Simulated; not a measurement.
Start from `O=C=[N][InH2]` and change one atom or group to get `[CH3][AlH][N]=C=O`.

PBE0-D4/def2-TZVP geometries, multiplicity 1. Each molecule was computed in one conformer, which needn't be the lowest.

Elements past krypton have def2 core potentials.

| property | `O=C=[N][InH2]` |
| --- | --- |
| HOMO energy (PBE/def2-TZVPP) / eV | -6.67 |
| HOMO–LUMO gap (ωB97M-V/def2-TZVPP) / eV | 9.59 |
| HOMO energy (PBE0/def2-TZVPP) / eV | -7.99 |
| size of the dipole moment (PBE/def2-TZVPP) / D | 3.64 |
| size of the dipole moment (ωB97M-V/def2-TZVPP) / D | 3.96 |
| LUMO energy (PBE/def2-TZVPP) / eV | -2.81 |

(1) Give the same properties after the change, and the shifts. (Best estimate.)

Answers

(1) The program gave:
```tsv
property	`[CH3][AlH][N]=C=O`	shift
HOMO energy (PBE/def2-TZVPP) / eV	-6.76	-0.09
HOMO–LUMO gap (ωB97M-V/def2-TZVPP) / eV	10.60	1.01
HOMO energy (PBE0/def2-TZVPP) / eV	-8.07	-0.08
size of the dipole moment (PBE/def2-TZVPP) / D	2.54	-1.10
size of the dipole moment (ωB97M-V/def2-TZVPP) / D	2.64	-1.32
LUMO energy (PBE/def2-TZVPP) / eV	-2.05	0.76
```

With PBE0 the HOMO falls by 0.08 eV and the LUMO rises by 0.82 eV, so the gap widens by about 0.90 eV. PBE moves the HOMO by -0.09 eV and ωB97M-V by -0.07 eV. The zero-point energy changes by 81.1 kJ/mol with +9 modes. Dipoles are sizes alone; their direction can turn.

Positive LUMOs are unbound, so they and the gaps depend on the basis.

Wall times of runs on species here (6 to 9 atoms): PBE0-D4/def2-TZVPP single point (2 runs), 0.8 to 1.9 s each; B97M-V/def2-TZVPP single point (2 runs), 1.7 to 4.8 s each; PBE0-D4/def2-TZVP relaxation (2 runs), 14 to 21 s each; PBE0-D4/def2-TZVP vibrational analysis (2 runs), 26 to 87 s each. They ran on 2 to 4 threads of Intel Xeon 6975P-C (where recorded). Some hosts were shared, and the program was a development build.
